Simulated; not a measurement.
Eu+, configuration [Kr] 4d10 4f7 5s2 5p5 6s1 6p1 (not the ground configuration).

Method: Dirac Kohn-Sham, PBEsol, spin-unpolarised, spherical densities, point nucleus; open shells fill j = l - 1/2 first; computed with a radial shooting solver on a logarithmic mesh with Libxc functionals.

Energy parts (eV):
total: -295170.58
kinetic: 320975.97
electron-nucleus: -723801.09
Hartree: 114158.02
exchange-correlation: -6503.49

Orbitals (lengths in bohr, moments of r in powers of bohr):
orbital,occ.,eigenvalue (eV),<1/r>,small-component weight
1s1/2,2,-48313.59,70.22,5.49e-02
2s1/2,2,-7939.823,16.72,1.21e-02
2p1/2,2,-7533.571,16.70,1.22e-02
2p3/2,4,-6885.902,14.82,1.13e-02
3s1/2,2,-1755.732,6.085,3.81e-03
3p1/2,2,-1580.291,6.001,3.75e-03
3p3/2,4,-1448.284,5.526,3.51e-03
3d3/2,4,-1144.592,5.403,3.40e-03
3d5/2,6,-1115.856,5.285,3.33e-03
4s1/2,2,-357.6909,2.538,1.21e-03
4p1/2,2,-289.9735,2.432,1.13e-03
4p3/2,4,-260.8306,2.270,1.04e-03
4d3/2,4,-149.3821,2.049,8.81e-04
4d5/2,6,-144.1600,2.009,8.58e-04
5s1/2,2,-56.3746,0.9735,2.56e-04
5p1/2,2,-37.8877,0.8607,2.04e-04
5p3/2,3,-33.8753,0.8055,1.84e-04
4f5/2,6,-14.7971,1.438,4.79e-04
4f7/2,1,-14.1686,1.420,4.69e-04
6s1/2,1,-10.5851,0.3521,4.00e-05
6p1/2,1,-7.1207,0.2907,2.78e-05
6p3/2,0,-6.6749,0.2776,2.59e-05

The highest occupied level is 6p1/2 at -7.121 eV. The density falls to 0.001 e/bohr^3 at r = 5.11 bohr. Summed over all electrons, <r^2> = 71.12 bohr^2, which gives a Langevin (diamagnetic) susceptibility term of -56.3 x 10^-6 cm^3/mol.

The calculation behind this took 0.18 s (wall time) on one thread of Arm Neoverse V2. The host was shared with other jobs.
